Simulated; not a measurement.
A nudged elastic band was laid between two geometries of CH3BrN2 (7 atoms, charge 0, multiplicity 1).

All numbers below come from RKS PBE0-D4/def2-SVP.

```
movable images  : 7
climbing image  : yes
spring          : 5.0 eV/Å²
optimiser       : quadratic models (default)
start path      : IDPP
force threshold : 0.05 eV/Å
iteration limit : 54
end points      : relaxed
```

Initial state:

```xyz
7
Properties=species:S:1:pos:R:3
N -1.096 0.931 -0.442
C -0.386 -0.091 -0.268
N 0.840 -0.249 0.304
Br -1.038 -1.773 -0.937
H -0.661 1.771 -0.054
H 1.225 0.521 0.837
H 1.178 -1.177 0.513
```

Final state:

```xyz
7
Properties=species:S:1:pos:R:3
N -1.018 0.955 -0.562
C -0.377 -0.089 -0.282
N 0.682 -0.299 0.548
Br -0.945 -1.743 -1.081
H -0.640 1.777 -0.085
H 1.179 -1.177 0.510
H 1.179 0.507 0.907
```

(1) What changes between the two ends?

(2) What energy profile does the band end with?

(3) What is the geometry of the highest image?

(4) What are the harmonic wavenumbers there?

## Answers

(1) No bond is made or broken. The dihedral N1–C2–N3–H7 goes from 168 to -12°. The two ends are copies of one structure, up to a mirror image or an exchange of like atoms.

(2) The forces met the threshold. The highest image is number 4 of 0 to 8, 0.31 eV above the ends, which have the same energy within 2 meV. A vibrational analysis at the climbing image gives one clearly imaginary mode, 240i cm⁻¹: a first-order saddle point.

```json
{"image": "0", "path coordinate (Å)": "0.00", "energy (eV)": "0.00", "dihedral N1–C2–N3–H7 (°)": "168"}
{"image": "1", "path coordinate (Å)": "0.47", "energy (eV)": "0.04", "dihedral N1–C2–N3–H7 (°)": "180"}
{"image": "2", "path coordinate (Å)": "0.94", "energy (eV)": "0.17", "dihedral N1–C2–N3–H7 (°)": "165"}
{"image": "3", "path coordinate (Å)": "1.40", "energy (eV)": "0.27", "dihedral N1–C2–N3–H7 (°)": "146"}
{"image": "4", "path coordinate (Å)": "1.87", "energy (eV)": "0.31", "dihedral N1–C2–N3–H7 (°)": "122"}
{"image": "5", "path coordinate (Å)": "2.34", "energy (eV)": "0.28", "dihedral N1–C2–N3–H7 (°)": "95"}
{"image": "6", "path coordinate (Å)": "2.81", "energy (eV)": "0.17", "dihedral N1–C2–N3–H7 (°)": "65"}
{"image": "7", "path coordinate (Å)": "3.28", "energy (eV)": "0.04", "dihedral N1–C2–N3–H7 (°)": "35"}
{"image": "8", "path coordinate (Å)": "3.75", "energy (eV)": "0.00", "dihedral N1–C2–N3–H7 (°)": "-12"}
```

(3) 
```xyz
7
Properties=species:S:1:pos:R:3:forces:R:3
N -1.386 0.675 -0.126 0.01 0.00 -0.01
C -0.351 -0.013 -0.271 -0.01 0.00 0.02
N 0.791 -0.022 0.546 0.01 0.00 -0.01
Br -0.294 -1.217 -1.791 0.00 0.00 0.00
H -1.272 1.257 0.710 0.00 0.00 0.00
H 1.614 0.218 -0.008 0.00 0.00 0.01
H 0.959 -0.967 0.894 0.00 0.01 0.00
```

(4) 240i, 338, 384, 520, 605, 884, 904, 1054, 1198, 1223, 1608, 1814, 3509, 3525, 3598 cm⁻¹.

Time of the run: 8.5 min on 1 thread of Intel(R) Xeon(R) Processor @ 2.70GHz (shared host), peak memory 0.2 GiB.
